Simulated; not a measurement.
Reactions of F2H2Se2Si, SMILES `F[Si](F)([SeH])[SeH]`.

Isolated molecules relaxed with PBE0-D4/def2-TZVP; ΔE leaves out vibrations. CBS: MP2 limit from def2 TZ/QZ plus the TZ coupled-cluster correction, frozen cores. This one scheme is used for every species. Functionals use def2-TZVPP. def2 core potentials past Kr. For Hf, In, Se outer-core shells are correlated without core-valence functions, which leaves a few kJ/mol of doubt a bond. Scalar relativity is left out up to krypton. One conformer a species, not always the lowest.

| reaction | CCSD(T)/CBS(def2) (kcal/mol) |
| --- | --- |
| `F[Si](F)([SeH])[SeH]` + `CO[SiH3]` → `F[SiH](F)[SeH]` + `CO[SiH2][SeH]` | ? |
| `F[Si](F)([SeH])[SeH]` + `CB(C)F` → `CB(C)[SeH]` + `F[Si](F)(F)[SeH]` | ? |
| `F[Si](F)([SeH])[SeH]` + `[F][Hf]([F])([SeH])[SeH]` → `[F][Hf]([SeH])([SeH])[SeH]` + `F[Si](F)(F)[SeH]` | -2.7 |
| `F[Si](F)([SeH])[SeH]` + `[CH3][In]([F])[F]` → `[CH3][In]([F])[SeH]` + `F[Si](F)(F)[SeH]` | -33.4 |
| `F[Si](F)([SeH])[SeH]` + `CC(F)F` → `CC(F)(F)[SeH]` + `F[SiH](F)[SeH]` | ? |
| `F[Si](F)([SeH])[SeH]` + `O[SiH2]F` → `O[SiH](F)[SeH]` + `F[SiH](F)[SeH]` | -0.9 |
| `F[Si](F)([SeH])[SeH]` + `FBF` → `FB(F)[SeH]` + `F[SiH](F)[SeH]` | 3.9 |
| `F[Si](F)([SeH])[SeH]` + `C=C(F)Cl` → `C=C(Cl)[SeH]` + `F[Si](F)(F)[SeH]` | -29.1 |
| `F[Si](F)([SeH])[SeH]` + fluoromethane → `C[SeH]` + `F[Si](F)(F)[SeH]` | -32.0 |
| `F[Si](F)([SeH])[SeH]` + `N[SiH2][SiH3]` → `N[SiH2][SiH2][SeH]` + `F[SiH](F)[SeH]` | -0.7 |

(1) Fill in the missing values. (Estimate.)

Largest T1 diagnostic: 0.016, for `[CH3][In]([F])[F]`.

## Answers

(1) The calculation gave: `F[Si](F)([SeH])[SeH]` + `CO[SiH3]` → `F[SiH](F)[SeH]` + `CO[SiH2][SeH]`: -0.6 kcal/mol; `F[Si](F)([SeH])[SeH]` + `CB(C)F` → `CB(C)[SeH]` + `F[Si](F)(F)[SeH]`: -5.2 kcal/mol; `F[Si](F)([SeH])[SeH]` + `CC(F)F` → `CC(F)(F)[SeH]` + `F[SiH](F)[SeH]`: +28.5 kcal/mol.

Wall-clock times of runs on species here (4 to 11 atoms): PBE0-D4/def2-TZVPP single point (23 runs), 0.55 to 8 s each on 2 to 4 threads, plus one NVIDIA H100 GPU for one of the runs; PBE0-D4/def2-TZVP vibrational analysis (20 runs), 7.5 s to 2.5 min each on 2 to 4 threads, plus one NVIDIA H100 GPU for one of the runs. They ran on various AMD EPYC, Arm Neoverse and Intel Xeon processors (where recorded). Some hosts and some GPUs were shared, so the times are rough. The program was a development build.
